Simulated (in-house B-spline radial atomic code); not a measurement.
Db⁴⁺: [Xe] 4f14 5d10 5f14 6s2 (6p1/2)2 (6p3/2)3 (6d3/2)1 (8f7/2)1 (an excited or competing configuration)

Method: Dirac-Hartree-Fock, average of the jj configuration, Fermi nucleus of rms radius 5.95995 fm. Calculated with a B-spline radial code for spherical atoms.

Effective charges: Z_r = [3n² - l(l+1)]/(2<r>) from the radius, Z_e = n√(-2ε) from the energy, and Slater's rules. Values are occupation-weighted means over j. An effective charge above Z reflects the relativistic contraction of the inner shells.

```csv
shell,electrons,ε (eV),<r> (bohr),Z_r,Z_e,Slater
1s,2,-162090,0.01106,135.63,109.15,104.70
2s,2,-32197,0.04546,131.99,97.29,100.85
2p,6,-26139,0.04407,113.45,87.66,100.85
3s,2,-8598.1,0.1194,113.07,75.42,93.75
3p,6,-6918.9,0.1256,99.53,67.65,93.75
3d,10,-5398.8,0.1174,89.43,59.76,83.85
4s,2,-2447.7,0.2569,93.42,53.65,77.25
4p,6,-1886.7,0.2796,82.26,47.10,77.25
4d,10,-1319.6,0.2921,71.89,39.39,65.85
4f,14,-817.25,0.2804,64.19,31.00,54.45
5s,2,-645.69,0.52,72.12,34.44,47.35
5p,6,-458.88,0.5871,62.17,29.04,47.35
5d,10,-259.59,0.6791,50.80,21.84,33.85
6s,2,-148.19,1.113,48.53,19.80,15.70
6p,5,-99.647,1.333,39.75,16.24,15.70
5f,14,-85.844,0.8795,35.82,12.56,22.45
6d,1,-53.579,1.82,28.02,11.91,6.00
8f,1,-9.3107,9.799,9.18,6.62,5.00
```

The least bound orbital is 8f7/2 at -9.311 eV, and it is also the most diffuse (<r> = 9.799 bohr). The part-filled 6p shell lies below the filled 5f shell in orbital energy.

For the 1s electron the small component carries 17.5 % of the norm, the zero-frequency Breit interaction raises the level by 822.7 eV, self-energy by 616.3 eV, and vacuum polarisation lowers it by 191 eV.

Cost: the calculation behind this took 1.7 s of wall time on one thread (processor not recorded).
